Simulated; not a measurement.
Species: Si38H44 rod of 8 cages (charge 0, multiplicity 1).

Method: the program with PBE-D3(BJ)/def2-SVP. No frequencies were computed at this level.

Input:
```yaml
crystal:
  periodic: [false, false, false]
  atoms:
    - { symbol: Si, position_ang: [-2.064061, 0.68485, -0.649863] }
    - { symbol: Si, position_ang: [-3.407862, -0.660932, 0.682475] }
    - { symbol: Si, position_ang: [-0.692414, -0.670041, -2.04612] }
    - { symbol: Si, position_ang: [-0.671923, 2.00228, 0.68449] }
    - { symbol: Si, position_ang: [-4.751648, -2.032662, -0.689703] }
    - { symbol: Si, position_ang: [-2.01663, -2.066857, -3.402462] }
    - { symbol: Si, position_ang: [-2.055641, -2.015438, 2.038891] }
    - { symbol: Si, position_ang: [0.680469, -2.019335, -0.671735] }
    - { symbol: Si, position_ang: [0.673373, 0.686283, -3.358985] }
    - { symbol: Si, position_ang: [0.641786, 0.659307, 2.030724] }
    - { symbol: Si, position_ang: [0.710678, 3.40662, -0.664031] }
    - { symbol: Si, position_ang: [-3.390408, -3.360891, -2.046996] }
    - { symbol: Si, position_ang: [-0.653035, -3.42411, 0.717859] }
    - { symbol: Si, position_ang: [-0.675734, -0.647738, 3.375296] }
    - { symbol: Si, position_ang: [2.018379, -0.700273, 0.650537] }
    - { symbol: Si, position_ang: [2.035818, 2.049789, -2.065993] }
    - { symbol: Si, position_ang: [-2.045573, -4.763358, -0.678142] }
    - { symbol: Si, position_ang: [3.366206, 0.67253, -0.696015] }
    - { symbol: Si, position_ang: [-6.079717, -3.378366, 0.656866] }
    - { symbol: Si, position_ang: [-3.41623, -3.389647, 3.370933] }
    - { symbol: Si, position_ang: [2.048444, 2.020712, 3.376098] }
    - { symbol: Si, position_ang: [2.027888, 4.746911, 0.683433] }
    - { symbol: Si, position_ang: [-4.782955, -4.75152, -3.42462] }
    - { symbol: Si, position_ang: [-4.74432, -4.759898, 2.051516] }
    - { symbol: Si, position_ang: [3.405838, 3.359907, -3.407484] }
    - { symbol: Si, position_ang: [3.412073, 3.390037, 2.052998] }
    - { symbol: Si, position_ang: [-3.415337, -6.106972, 0.684917] }
    - { symbol: Si, position_ang: [4.764955, 2.05807, 0.70741] }
    - { symbol: Si, position_ang: [-7.436974, -4.767445, -0.691101] }
    - { symbol: Si, position_ang: [3.418586, 6.101789, -0.706186] }
    - { symbol: Si, position_ang: [-6.097196, -6.080369, -2.012727] }
    - { symbol: Si, position_ang: [4.761847, 4.744846, -2.037734] }
    - { symbol: Si, position_ang: [-4.738791, -7.487344, -0.684019] }
    - { symbol: Si, position_ang: [6.123039, 3.42325, -0.716694] }
    - { symbol: Si, position_ang: [4.752977, 4.750512, 3.394732] }
    - { symbol: Si, position_ang: [4.779532, 7.444361, 0.695868] }
    - { symbol: Si, position_ang: [6.103385, 6.140013, 2.050089] }
    - { symbol: Si, position_ang: [7.472881, 4.760146, 0.698642] }
    - { symbol: H, position_ang: [-2.908344, 1.513401, -1.547363] }
    - { symbol: H, position_ang: [-4.235102, 0.185055, 1.538125] }
    - { symbol: H, position_ang: [-1.517989, 2.897873, 1.559848] }
    - { symbol: H, position_ang: [-5.577138, -1.21439, -1.544865] }
    - { symbol: H, position_ang: [-1.201092, -2.88903, -4.201217] }
    - { symbol: H, position_ang: [-2.88966, -1.182783, -4.250857] }
    - { symbol: H, position_ang: [1.503181, -2.876148, -1.524697] }
    - { symbol: H, position_ang: [1.490223, -0.178806, -4.238486] }
    - { symbol: H, position_ang: [-0.16847, 1.538745, -4.250225] }
    - { symbol: H, position_ang: [-0.179661, 4.245621, -1.547291] }
    - { symbol: H, position_ang: [0.13377, -4.231175, 1.542729] }
    - { symbol: H, position_ang: [-1.515123, 0.189692, 4.209714] }
    - { symbol: H, position_ang: [0.165144, -1.498619, 4.257975] }
    - { symbol: H, position_ang: [2.892362, -1.477483, 1.51698] }
    - { symbol: H, position_ang: [-1.222605, -5.606369, -1.526284] }
    - { symbol: H, position_ang: [4.255788, -0.20526, -1.523904] }
    - { symbol: H, position_ang: [-6.949034, -2.523944, 1.505302] }
    - { symbol: H, position_ang: [-4.230277, -2.548793, 4.251793] }
    - { symbol: H, position_ang: [-2.53436, -4.229442, 4.221165] }
    - { symbol: H, position_ang: [1.213109, 2.900841, 4.243256] }
    - { symbol: H, position_ang: [2.883832, 1.182957, 4.243256] }
    - { symbol: H, position_ang: [1.207552, 5.576175, 1.498753] }
    - { symbol: H, position_ang: [-3.922579, -5.560837, -4.229983] }
    - { symbol: H, position_ang: [-5.593006, -3.890739, -4.243683] }
    - { symbol: H, position_ang: [-5.612409, -5.617402, 2.882878] }
    - { symbol: H, position_ang: [4.240739, 2.536884, -4.252855] }
    - { symbol: H, position_ang: [2.538796, 4.250981, -4.281736] }
    - { symbol: H, position_ang: [-2.55309, -6.948566, 1.529415] }
    - { symbol: H, position_ang: [5.591688, 1.217005, 1.479373] }
    - { symbol: H, position_ang: [-8.318196, -3.873691, -1.517536] }
    - { symbol: H, position_ang: [-8.317442, -5.587244, 0.181565] }
    - { symbol: H, position_ang: [2.554651, 6.949806, -1.488314] }
    - { symbol: H, position_ang: [-6.967224, -6.963784, -2.858695] }
    - { symbol: H, position_ang: [5.568845, 5.586937, -2.878308] }
    - { symbol: H, position_ang: [-3.897875, -8.286189, -1.539621] }
    - { symbol: H, position_ang: [-5.620532, -8.293484, 0.169696] }
    - { symbol: H, position_ang: [6.954413, 2.516817, -1.528448] }
    - { symbol: H, position_ang: [3.909138, 5.6065, 4.227035] }
    - { symbol: H, position_ang: [5.608493, 3.863776, 4.231506] }
    - { symbol: H, position_ang: [3.916073, 8.306867, 1.508509] }
    - { symbol: H, position_ang: [5.582016, 8.349602, -0.192163] }
    - { symbol: H, position_ang: [6.947048, 6.920261, 2.882977] }
    - { symbol: H, position_ang: [8.283653, 3.902218, 1.494149] }
    - { symbol: H, position_ang: [8.297439, 5.582843, -0.150211] }
basis:
  gaussian: { orbitals: def2-svp }
hamiltonian:
  xc: pbe
  dispersion: d3bj
relax:
  max_steps: 150
  f_tol: 0.02
scf:
  lower_state_search: "off"
```

Output:

```
Functional definition: PBE
these checks for a lower state are left out or cut short: stability, starts, cluster_reference, orbital_swaps, neighbouring_geometries, increment
10000 factors; their error is unknown
mean field evaluation 1: about -299823.2387 eV, gradient 4.4e1 eV
mean field evaluation 2: about -299827.5179 eV, gradient 3.6e1 eV
mean field evaluation 4: about -299832.1471 eV, gradient 3.8e0 eV
mean field evaluation 8: about -299832.1846 eV, gradient 6.3e-1 eV
mean field evaluation 16: about -299831.0339 eV, gradient 2.0e-3 eV
mean field -299831.03391995 eV, -11018.5872637840 hartree, gradient 4.5e-6 eV, S^2 0.000000; 0 other end points of the search recorded, 0 dependent functions left out
reference -299831.03404405 eV, -11018.5872683446 hartree; 288, 288 occupied and 616, 616 virtual orbitals, 10000 factors
relax step   1: F+E_penalty+E_count = -299837.58125297 eV  Δ(F+E_penalty+E_count) = +0.000e0 eV  max|allowed force component| = 1.937e0 eV/Å  Δτ_max = 0.0000 Å  (23 SCF iters, accepted)
these checks for a lower state are left out or cut short: stability, starts, cluster_reference, orbital_swaps, neighbouring_geometries, increment
10000 factors; their error is unknown
mean field evaluation 32: about -299832.4169 eV, gradient 2.2e-3 eV
mean field -299832.41694275 eV, -11018.6380889345 hartree, gradient 2.9e-6 eV, S^2 0.000000; 0 other end points of the search recorded, 0 dependent functions left out
reference -299832.41706789 eV, -11018.6380935333 hartree; 288, 288 occupied and 616, 616 virtual orbitals, 10000 factors
relax step   2: F+E_penalty+E_count = -299838.92549105 eV  Δ(F+E_penalty+E_count) = -1.344e0 eV  max|allowed force component| = 6.622e-1 eV/Å  Δτ_max = 0.1375 Å  (21 SCF iters, accepted)
these checks for a lower state are left out or cut short: stability, starts, cluster_reference, orbital_swaps, neighbouring_geometries, increment
10000 factors; their error is unknown
mean field -299832.61003424 eV, -11018.6451849158 hartree, gradient 1.8e-6 eV, S^2 0.000000; 0 other end points of the search recorded, 0 dependent functions left out
reference -299832.61015974 eV, -11018.6451895279 hartree; 288, 288 occupied and 616, 616 virtual orbitals, 10000 factors
relax step   3: F+E_penalty+E_count = -299839.10650590 eV  Δ(F+E_penalty+E_count) = -1.810e-1 eV  max|allowed force component| = 1.329e-2 eV/Å  Δτ_max = 0.0563 Å  (21 SCF iters, accepted)
Total energy: -299839.10663140 eV, -11018.8839304579 hartree
Atom 0 at    -2.049821     0.687747    -0.675518 Å, force     0.000993    -0.004217    -0.002432 eV/Å
Atom 1 at    -3.417748    -0.678738     0.669346 Å, force     0.000915     0.001275     0.004763 eV/Å
Atom 2 at    -0.687395    -0.677039    -2.028631 Å, force     0.001022     0.002960    -0.000612 eV/Å
Atom 3 at    -0.678837     2.049018     0.671977 Å, force    -0.002075     0.000145     0.000271 eV/Å
Atom 4 at    -4.781725    -2.047538    -0.675565 Å, force     0.000039     0.001582    -0.003728 eV/Å
Atom 5 at    -2.050089    -2.045713    -3.377043 Å, force     0.002991    -0.001496     0.001374 eV/Å
Atom 6 at    -2.055647    -2.044076     2.020400 Å, force    -0.000831    -0.001575    -0.002366 eV/Å
Atom 7 at     0.676271    -2.042516    -0.677928 Å, force    -0.000237    -0.002578     0.000307 eV/Å
Atom 8 at     0.680789     0.686575    -3.376874 Å, force     0.007045     0.000126     0.002657 eV/Å
Atom 9 at     0.680735     0.681305     2.024454 Å, force     0.001629     0.000390    -0.001731 eV/Å
Atom 10 at     0.687587     3.411956    -0.677615 Å, force     0.002481     0.000335    -0.000974 eV/Å
Atom 11 at    -3.418263    -3.407117    -2.028821 Å, force     0.005976     0.001256    -0.000397 eV/Å
Atom 12 at    -0.690981    -3.407289     0.669601 Å, force     0.004393     0.001726     0.001815 eV/Å
Atom 13 at    -0.691573    -0.680103     3.370471 Å, force    -0.002005     0.001825    -0.002723 eV/Å
Atom 14 at     2.045282    -0.679854     0.670639 Å, force     0.001042    -0.002293    -0.007779 eV/Å
Atom 15 at     2.050699     2.049094    -2.030435 Å, force     0.000951     0.003886     0.004598 eV/Å
Atom 16 at    -2.061953    -4.771739    -0.673164 Å, force     0.004909    -0.000670     0.000309 eV/Å
Atom 17 at     3.412720     0.684556    -0.677959 Å, force    -0.006776     0.000811     0.001098 eV/Å
Atom 18 at    -6.144865    -3.409414     0.677746 Å, force    -0.000712     0.007354     0.006484 eV/Å
Atom 19 at    -3.406957    -3.404798     3.388785 Å, force     0.008884     0.007648     0.001278 eV/Å
Atom 20 at     2.047917     2.045756     3.371104 Å, force    -0.002716     0.000230     0.004488 eV/Å
Atom 21 at     2.057820     4.775930     0.666797 Å, force    -0.008162    -0.000061     0.004390 eV/Å
Atom 22 at    -4.780580    -4.767620    -3.383877 Å, force     0.004425     0.004452    -0.012047 eV/Å
Atom 23 at    -4.777206    -4.762725     2.037577 Å, force    -0.003764    -0.004785     0.001206 eV/Å
Atom 24 at     3.411153     3.406126    -3.394389 Å, force    -0.012965    -0.009095    -0.002942 eV/Å
Atom 25 at     3.412485     3.409908     2.022317 Å, force    -0.001101    -0.001378    -0.003014 eV/Å
Atom 26 at    -3.424211    -6.134208     0.681242 Å, force     0.009560     0.002399     0.000194 eV/Å
Atom 27 at     4.777049     2.055481     0.665281 Å, force     0.001497    -0.008882     0.002243 eV/Å
Atom 28 at    -7.507093    -4.772211    -0.677956 Å, force    -0.005530     0.009084     0.003251 eV/Å
Atom 29 at     3.423508     6.139828    -0.682361 Å, force    -0.011734     0.001875    -0.009263 eV/Å
Atom 30 at    -6.147076    -6.134716    -2.036933 Å, force    -0.005406    -0.000608     0.001245 eV/Å
Atom 31 at     4.774475     4.771653    -2.043304 Å, force     0.007679    -0.001375    -0.002230 eV/Å
Atom 32 at    -4.784092    -7.494537    -0.678710 Å, force     0.007676    -0.009426     0.003627 eV/Å
Atom 33 at     6.143200     3.418347    -0.685045 Å, force     0.001231    -0.012379    -0.003421 eV/Å
Atom 34 at     4.774423     4.768232     3.379398 Å, force    -0.005095    -0.005670     0.009167 eV/Å
Atom 35 at     4.782418     7.499698     0.679439 Å, force    -0.010528     0.007779    -0.000407 eV/Å
Atom 36 at     6.143685     6.136577     2.036544 Å, force     0.005087     0.005461     0.002125 eV/Å
Atom 37 at     7.504395     4.774325     0.678169 Å, force     0.013289    -0.002529    -0.003399 eV/Å
Atom 38 at    -2.907223     1.548071    -1.576299 Å, force     0.002650    -0.000029     0.000599 eV/Å
Atom 39 at    -4.276152     0.177447     1.572973 Å, force    -0.000156     0.001599    -0.001971 eV/Å
Atom 40 at    -1.533796     2.912312     1.572354 Å, force     0.000600    -0.004654     0.001136 eV/Å
Atom 41 at    -5.644911    -1.191572    -1.574649 Å, force    -0.000306    -0.003231    -0.000103 eV/Å
Atom 42 at    -1.182290    -2.914879    -4.254764 Å, force    -0.001194     0.003518     0.001582 eV/Å
Atom 43 at    -2.913733    -1.185626    -4.267209 Å, force     0.001418     0.002965     0.000171 eV/Å
Atom 44 at     1.531419    -2.902574    -1.581378 Å, force    -0.001118     0.003752     0.002020 eV/Å
Atom 45 at     1.547174    -0.178586    -4.259757 Å, force    -0.004974    -0.003602    -0.000406 eV/Å
Atom 46 at    -0.179947     1.554618    -4.262385 Å, force    -0.001997    -0.002053     0.001880 eV/Å
Atom 47 at    -0.173892     4.266898    -1.579422 Å, force     0.003148     0.004903     0.000615 eV/Å
Atom 48 at     0.167516    -4.263619     1.573231 Å, force    -0.003009    -0.001459    -0.002082 eV/Å
Atom 49 at    -1.560151     0.188510     4.248137 Å, force     0.004960    -0.000324    -0.002093 eV/Å
Atom 50 at     0.164120    -1.547823     4.261298 Å, force     0.003528     0.004923    -0.003175 eV/Å
Atom 51 at     2.905236    -1.540161     1.569012 Å, force    -0.004613     0.000342     0.001575 eV/Å
Atom 52 at    -1.206058    -5.636295    -1.571134 Å, force    -0.004585     0.000200    -0.000328 eV/Å
Atom 53 at     4.269823    -0.176009    -1.578722 Å, force    -0.000155     0.001223     0.001110 eV/Å
Atom 54 at    -6.998607    -2.529980     1.563003 Å, force    -0.002160    -0.004062    -0.001027 eV/Å
Atom 55 at    -4.248729    -2.529690     4.285329 Å, force    -0.004795    -0.002268    -0.005298 eV/Å
Atom 56 at    -2.518785    -4.259308     4.260192 Å, force    -0.004962    -0.004797    -0.001310 eV/Å
Atom 57 at     1.184513     2.912581     4.255243 Å, force     0.000577    -0.000525    -0.001255 eV/Å
Atom 58 at     2.913350     1.181366     4.255634 Å, force    -0.000441     0.000319    -0.002335 eV/Å
Atom 59 at     1.202190     5.638600     1.566715 Å, force     0.002103     0.002479    -0.002275 eV/Å
Atom 60 at    -3.905773    -5.622103    -4.268658 Å, force    -0.002665     0.000673     0.002719 eV/Å
Atom 61 at    -5.632036    -3.889355    -4.268257 Å, force    -0.002196    -0.006488     0.003636 eV/Å
Atom 62 at    -5.662965    -5.642759     2.890825 Å, force     0.001627    -0.001925    -0.000626 eV/Å
Atom 63 at     4.260879     2.524751    -4.277664 Å, force     0.002646     0.006599     0.005317 eV/Å
Atom 64 at     2.533527     4.257825    -4.279143 Å, force     0.001692     0.000976     0.001581 eV/Å
Atom 65 at    -2.543181    -6.986641     1.566221 Å, force    -0.007604    -0.002337    -0.000240 eV/Å
Atom 66 at     5.640531     1.198033     1.562493 Å, force     0.002351     0.002107     0.002199 eV/Å
Atom 67 at    -8.390000    -3.907380    -1.544275 Å, force     0.001639    -0.004885    -0.000510 eV/Å
Atom 68 at    -8.392400    -5.635097     0.187867 Å, force     0.001705    -0.000562    -0.002012 eV/Å
Atom 69 at     2.546311     6.995320    -1.568105 Å, force     0.002396     0.003208     0.002508 eV/Å
Atom 70 at    -7.020392    -7.011609    -2.906111 Å, force     0.003076     0.006572     0.001436 eV/Å
Atom 71 at     5.654178     5.653922    -2.900787 Å, force     0.000786    -0.001012     0.006021 eV/Å
Atom 72 at    -3.918756    -8.374668    -1.547539 Å, force    -0.004549     0.001713     0.002687 eV/Å
Atom 73 at    -5.649070    -8.382143     0.182769 Å, force     0.001880     0.000862    -0.001821 eV/Å
Atom 74 at     6.996999     2.537232    -1.568557 Å, force     0.001836     0.005463    -0.000240 eV/Å
Atom 75 at     3.899176     5.618916     4.267291 Å, force     0.003703     0.002909    -0.003797 eV/Å
Atom 76 at     5.626662     3.888299     4.260962 Å, force     0.003786     0.003097    -0.000706 eV/Å
Atom 77 at     3.913111     8.375889     1.548247 Å, force     0.005628    -0.001449    -0.000418 eV/Å
Atom 78 at     5.643376     8.392115    -0.181113 Å, force     0.001275    -0.004820     0.003181 eV/Å
Atom 79 at     7.018033     7.006170     2.912229 Å, force    -0.005678    -0.002089    -0.007010 eV/Å
Atom 80 at     8.381738     3.906823     1.547632 Å, force    -0.003768     0.002119    -0.002168 eV/Å
Atom 81 at     8.396938     5.637716    -0.180467 Å, force    -0.008156    -0.003530     0.003809 eV/Å
Dipole moment:    -0.000989     0.001793    -0.000739 e Å
Checks for a lower state left out: stability, starts, cluster_reference, orbital_swaps, neighbouring_geometries, increment
```

Cost: around 10 core-minutes (rough).
